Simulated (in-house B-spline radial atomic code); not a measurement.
Radial electron density of Cm²⁺, [Rn] 5f8. Level of theory: scalar-relativistic (X2C) r2SCAN0, spin-polarised, spherical fractional occupations, exact exchange averaged over the configuration, Fermi nucleus of rms radius 5.81532 fm; calculated with a radial B-spline atomic code at the basis-set limit.

One-electron X2C: radii and densities carry no picture-change correction, so inner-shell <1/r> comes out high (for 1s by about 2 % at Z = 33, 5 % at 54, 10 % at 75, 30 % at 118) and <r> low.

Columns: r (bohr), 4πr²n(r) (electrons per bohr), bar.

```
0.000208    8.243 ##
0.000259    10.77 ##
0.000323    13.97 ###
0.000401    17.89 ####
0.000499    22.83 #####
0.000621    28.94 #######
0.000773    36.44 ########
0.000962    45.52 ##########
  0.0012    56.45 #############
 0.00149    68.93 ################
 0.00185    83.02 ###################
  0.0023    98.46 #######################
 0.00287    114.6 ##########################
 0.00357    129.8 ##############################
 0.00444    142.4 #################################
 0.00552    150.4 ###################################
 0.00687    152.2 ###################################
 0.00855    147.1 ##################################
  0.0106      137 ###############################
  0.0132    126.2 #############################
  0.0165    122.3 ############################
  0.0205    131.9 ##############################
  0.0255    154.9 ####################################
  0.0317    180.6 #########################################
  0.0395    191.5 ############################################
  0.0491    178.1 #########################################
  0.0611    155.1 ####################################
   0.076      152 ###################################
  0.0946    174.5 ########################################
   0.118    183.9 ##########################################
   0.146    153.2 ###################################
   0.182    117.8 ###########################
   0.227      124 ############################
   0.282    135.8 ###############################
   0.351    105.3 ########################
   0.437     61.9 ##############
   0.543    46.25 ###########
   0.676    43.32 ##########
   0.841     33.1 ########
    1.05     21.6 #####
     1.3    14.99 ###
    1.62    9.877 ##
    2.02    5.133 #
    2.51    1.939 
    3.12   0.5028 
    3.88  0.08781 
    4.83  0.01039 
    6.01 0.0008675
```

On this grid the curve has 4 maxima, near 0.00687, 0.0395, 0.118, 0.282 bohr.

The 5f down radial function P(r) = rR(r), positive near the nucleus:

```tsv
r (bohr)	P
0.0165	0.0009927
0.0255	0.004338
0.0395	0.01746
0.0611	0.06096
0.0946	0.1737
0.146	0.3625
0.227	0.4726
0.351	0.1847
0.543	-0.4809
0.841	-0.9177
1.3	-0.7985
2.02	-0.4563
3.12	-0.1857
4.83	-0.04618
```

Cost: the calculation behind this took 1.4 s of wall time on one thread (processor not recorded).
